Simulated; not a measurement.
ReO3(CN) in a box, plane waves

DFT PBE, scalar-relativistic, plane waves, PAW, molecule in a box. The geometry was relaxed with Gaussian bases (PBE0; Re def2-SVP with ECP60, O def2-SVP, C def2-SVP, N def2-SVP).

```yaml
crystal:
  lattice:
    - [11.81, 0.0, 0.0]
    - [0.0, 11.81, 0.0]
    - [0.0, 0.0, 11.81]
  atoms:
    - { symbol: Re, position: [0.53804403, 0.46208975, 0.53804403] }
    - { symbol: O, position: [0.61910076, 0.54781795, 0.61910076] }
    - { symbol: O, position: [0.45231668, 0.38103302, 0.61910076] }
    - { symbol: O, position: [0.61910076, 0.38103302, 0.45231668] }
    - { symbol: C, position: [0.43785182, 0.56228196, 0.43785182] }
    - { symbol: "N", position: [0.38103302, 0.61910076, 0.38103302] }
basis:
  ecutwfc: 420
  ecutrho_ratio: 4
kpoints:
  mp_grid: { grid: [1, 1, 1] }
hamiltonian:
  xc: pbe
scf:
  occupations: { method: gaussian, width: 0.01 }
output:
  forces: true
  eigenvalues: true
  populations: true
```

Command:
```sh
dft run input.yaml --threads 2 --pin off --max-ram 5120MiB --backend cpu --events-out ev --progress --plain --runs-dir out
```
It took 24 s on 2 threads of AMD EPYC (Zen 3), with other jobs on the host, peak memory 0.92 GiB.

Q: How does the SCF go?

A: 
```
SCF iter   1: F=—  HF=-13201.774827 eV  |F-HF|=—  |Δ(HF+E_count)|=         —  Δρ=2.78e-3
preconditioner: auto → Resta (q_TF=auto, 1.480 Å⁻¹)  ε∞=1.2  [insulator: Δε(μ)=4.051 eV  Ē_g=11.066 eV  σ=0.010 eV  W_gap=1.00  n_
SCF iter   2: F=—  HF=-13201.795816 eV  |F-HF|=—  |Δ(HF+E_count)|=   2.10e-2  Δρ=4.26e-3
SCF iter   3: F=—  HF=-13201.729770 eV  |F-HF|=—  |Δ(HF+E_count)|=   6.60e-2  Δρ=1.01e-3
SCF iter   4: F=—  HF=-13201.732432 eV  |F-HF|=—  |Δ(HF+E_count)|=   2.66e-3  Δρ=3.25e-4
SCF iter   5: F=—  HF=-13201.734070 eV  |F-HF|=—  |Δ(HF+E_count)|=   1.64e-3  Δρ=2.01e-4
SCF iter   6: F=—  HF=-13201.734253 eV  |F-HF|=—  |Δ(HF+E_count)|=   1.83e-4  Δρ=5.55e-5
SCF iter   7: F=—  HF=-13201.734582 eV  |F-HF|=—  |Δ(HF+E_count)|=   3.29e-4  Δρ=1.64e-5
SCF iter   8: F=-13201.734591 eV  HF=-13201.734590 eV  |F-HF|=2.33e-7  |Δ(HF+E_count)|=   8.58e-6  Δρ=2.84e-6
```

Q: Which levels lie next to the highest filled one (eV, counted from it)?

A: Filled: -3.15, -3.15, -2.66, -1.25, -0.81, -0.81, -0.65, -0.29, -0.29, 0.00. Empty: 3.91, 3.91, 5.73, 6.69, 6.69, 7.92.

Q: What forces are left at this geometry, relaxed with Gaussian bases (eV/Å)?

A: 
```
Re  -0.69  0.69 -0.69
O    0.62  0.61  0.62
O   -0.61 -0.62  0.62
O    0.62 -0.62 -0.61
C    0.39 -0.39  0.39
N   -0.34  0.34 -0.34
```

The highest of the empty levels listed lie near the vacuum level and may be states of the box.

The forces come from the other functional as well as from the basis.
